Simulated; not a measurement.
Exchange energies: the exact (Fock) value of the Kohn-Sham orbitals and density-functional approximations, in hartree. Species: Lr102+ 1s1; Cs+ [Xe]; He+ 1s1; Re2+ [Xe] 4f14 5d5; Np78+ [Ne] 3s2 3p3. Calculated with a radial shooting solver on a logarithmic mesh with Libxc functionals: non-relativistic Kohn-Sham, exchange-only B88, spin-polarised, spherical densities, point nucleus. Every spin shell is full or empty, so the densities are truly spherical. Functionals are evaluated on that one density, not self-consistently.

[
 {"functional": "exact", "Lr102+": "-32.1828", "Cs+": "-183.925", "He+": "-0.620064", "Re2+": "-309.630", "Np78+": "-186.477"},
 {"functional": "LDA", "Lr102+": "-27.604", "Cs+": "-175.30", "He+": "-0.53243", "Re2+": "-297.76", "Np78+": "-173.73"},
 {"functional": "B88", "Lr102+": "-31.901", "Cs+": "-183.94", "He+": "-0.61585", "Re2+": "-310.13", "Np78+": "-186.71"},
 {"functional": "PBE", "Lr102+": "-31.509", "Cs+": "-183.12", "He+": "-0.60840", "Re2+": "-308.84", "Np78+": "-185.65"},
 {"functional": "PW91", "Lr102+": "-31.604", "Cs+": "-183.89", "He+": "-0.61027", "Re2+": "-310.06", "Np78+": "-186.45"},
 {"functional": "PW86", "Lr102+": "-32.066", "Cs+": "-183.47", "He+": "-0.61936", "Re2+": "-308.80", "Np78+": "-187.01"},
 {"functional": "OPTX", "Lr102+": "-31.987", "Cs+": "-186.32", "He+": "-0.61727", "Re2+": "-315.56", "Np78+": "-187.56"},
 {"functional": "WC", "Lr102+": "-30.882", "Cs+": "-182.38", "He+": "-0.59613", "Re2+": "-307.93", "Np78+": "-184.15"},
 {"functional": "AM05", "Lr102+": "-28.637", "Cs+": "-175.85", "He+": "-0.55237", "Re2+": "-298.43", "Np78+": "-175.25"},
 {"functional": "EV93", "Lr102+": "-33.371", "Cs+": "-183.22", "He+": "-0.64472", "Re2+": "-308.40", "Np78+": "-187.84"},
 {"functional": "APBE", "Lr102+": "-32.002", "Cs+": "-184.43", "He+": "-0.61802", "Re2+": "-310.72", "Np78+": "-187.50"},
 {"functional": "TPSS", "Lr102+": "-32.183", "Cs+": "-183.31", "He+": "-0.62072", "Re2+": "-308.63", "Np78+": "-186.64"},
 {"functional": "SCAN", "Lr102+": "-32.183", "Cs+": "-184.18", "He+": "-0.62073", "Re2+": "-310.04", "Np78+": "-186.89"},
 {"functional": "r2SCAN", "Lr102+": "-32.183", "Cs+": "-183.68", "He+": "-0.62073", "Re2+": "-309.32", "Np78+": "-186.29"},
 {"functional": "Tao-Mo", "Lr102+": "-32.184", "Cs+": "-182.39", "He+": "-0.62098", "Re2+": "-307.31", "Np78+": "-185.66"},
 {"functional": "TASK", "Lr102+": "-32.183", "Cs+": "-179.88", "He+": "-0.62073", "Re2+": "-304.03", "Np78+": "-181.15"}
]

Cost: 5 timed runs behind this needed 0.08 to 0.47 s of wall time each (median 0.14 s), on one thread (processor not recorded).
